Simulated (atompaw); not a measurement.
**PBEsol PAW (atompaw) dataset for Tl (Z = 81), scalar-relativistic all-electron reference.**

The input file (atompaw 4.2.0.5):

```
Tl 81
GGA-PBESOL scalarrelativistic loggrid 2001 logderivrange -3 5 201
6 6 5 4 0 0
6 0 1.5
6 1 1.5
0 0 0
c
c
c
c
c
v
c
c
c
c
v
c
c
v
c
2
2.50 2.10 2.00 2.45
y
0.15
n
y
1.5
n
y
-0.7
n
bloechl sinc
3 -0.5 ultrasoft
PWSCFOUT
UPFDX 0.0125d0 UPFXMIN -7.d0 UPFZMESH 81.d0
END
```

Command:

```bash
atompaw < Tl.input > Tl.log
```

Resulting log (summary file):

```
Completed calculations for Tl (AE)

 Exchange-correlation type: GGA, Perdew-Burke-Ernzerhof modified (PBEsol)

 Radial integration grid is logarithmic
 r0 =   8.4913029E-05 h =   6.8779554E-03   n =      2001 rmax =   8.0000000E+01

 Scalar relativistic calculation

 AEatom converged in  41 iterations
   nz     =  81.00
   delta  =       8.127258660613E-17

 All Electron Orbital energies:
  n  l      occupancy      energy
  1  0      2.0000000E+00 -6.2922261E+03
  2  0      2.0000000E+00 -1.1203930E+03
  3  0      2.0000000E+00 -2.6747042E+02
  4  0      2.0000000E+00 -5.9727829E+01
  5  0      2.0000000E+00 -9.7053034E+00
  6  0      1.5000000E+00 -7.5335428E-01
  2  1      6.0000000E+00 -9.6358506E+02
  3  1      6.0000000E+00 -2.2235232E+02
  4  1      6.0000000E+00 -4.4940790E+01
  5  1      6.0000000E+00 -5.6663524E+00
  6  1      1.5000000E+00 -2.0554712E-01
  3  2      1.0000000E+01 -1.7563807E+02
  4  2      1.0000000E+01 -2.7624507E+01
  5  2      1.0000000E+01 -1.2074230E+00
  4  3      1.4000000E+01 -8.4581392E+00

 Total energy
   Total                    :   -40480.66993421950610

 ---
 Completed calculations for Tl (SC)

 Exchange-correlation type: GGA, Perdew-Burke-Ernzerhof modified (PBEsol)

 Radial integration grid is logarithmic
 r0 =   8.4913029E-05 h =   6.8779554E-03   n =      2001 rmax =   8.0000000E+01

 Scalar relativistic calculation

 SCatom converged in   4 iterations
   nz     =  81.00
   delta  =       7.916163646943E-17

 Valence Electron Orbital energies:
  n  l      occupancy      energy
   6  0      1.5000000E+00 -7.5335428E-01
   6  1      1.5000000E+00 -2.0554712E-01
   5  2      1.0000000E+01 -1.2074230E+00

 Total energy
   Total                    :   -40480.66993421917869
   Valence                  :     -825.39893490029510

 PAW parameters:
       lmax =            2
         rc =    2.5152756362152315
        irc =         1498
   rc_shape =    2.1033870886342023
    rc_vloc =    2.0045132557956769
    rc_core =    2.4639058250160519
   Vloc: Non norm-conserving form with l= 3;e=  -5.0000E-01
   Projector type: Bloechl + Gram-Schmidt ortho.
   Sinc^2 compensation charge shape zeroed at   2.1034E+00

 Number of basis functions     6
 No.   n  nodes  l      Energy         Cp coeff         Occ
  1    6    5    0   -0.7533543E+00 -0.1216938E+02  0.1500000E+01
  2  999    6    0    0.1500000E+00 -0.2448749E+01  0.0000000E+00
  3    6    4    1   -0.2055471E+00 -0.1327806E+02  0.1500000E+01
  4  999    5    1    0.1500000E+01  0.1993145E+01  0.0000000E+00
  5    5    2    2   -0.1207423E+01  0.3547627E+01  0.1000000E+02
  6  999    3    2   -0.7000000E+00  0.4047814E+01  0.0000000E+00

 Eigenvalues of overlap operator (in the basis of projectors):
    1        3.93411473E-03
    2        3.22868574E-02
    3        7.65403464E-02
    4        4.77905652E-01
    5        2.76800708E+00
    6        5.43249304E+00

 Orbital leakage outside PAW augmentation regions
   orb  is_core?  %out_of_sphere
   1 0    T           0.00
   2 0    T           0.00
   3 0    T           0.00
   4 0    T           0.00
   5 0    T           0.01
   6 0    F          41.20
   2 1    T           0.00
   3 1    T           0.00
   4 1    T           0.00
   5 1    T           0.11
   6 1    F          77.77
   3 2    T           0.00
   4 2    T           0.00
   5 2    F           4.39
   4 3    T           0.00

 Summary of PAW energies
   Total valence energy     :   -825.39894187735797
   Smooth energy            :     39.91650667268200
   One center               :   -865.31544855003995
   Smooth kinetic           :     39.72732250780759
   Vloc energy              :     -5.83590842815051
   Smooth exch-corr         :     -9.74271653446958
   One-center xc            :   -735.85546802117710
```

Note: ghost states, extra bound levels that the all-electron valence spectrum of the same l lacks: s at -18.7 eV, p at -11.3 eV. A true bound ghost makes a file unfit for plane-wave use.

The run took about 9.8 s on one core of a shared server CPU.
